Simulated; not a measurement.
Question: Method: scalar-relativistic Kohn-Sham, LB94 model potential, spin-polarised, spherical densities, finite nucleus; open shells are filled with parallel spins first (spin-orbit coupling, left out, can overturn this in heavy ions); Fermi nuclear charge, rms radius of each element as measured or else 0.836 A^(1/3) + 0.57 fm; computed with a radial shooting solver on a logarithmic mesh with Libxc functionals. Response by self-consistent Sternheimer equations with the Hartree and adiabatic LDA kernel, the relativistic mass of each level held fixed and spin-orbit coupling left out. For heavy and open-shell atoms this level of theory can miss by tens of per cent. Estimate the static dipole polarisabilities of Es ([Rn] 5f11 7s2) and Es3+ ([Rn] 5f10) and the C6 coefficients of the three pairs.

Answer: alpha = 83.33 and 7.066 bohr^3; C6 = 1052 (Es-Es), 174.1 (Es-Es3+), 50.12 (Es3+-Es3+) hartree bohr^6.

Cost: of two timed runs behind this, the shorter needed 2.2 s of wall time and the longer 2.5 s, on one thread (processor not recorded).
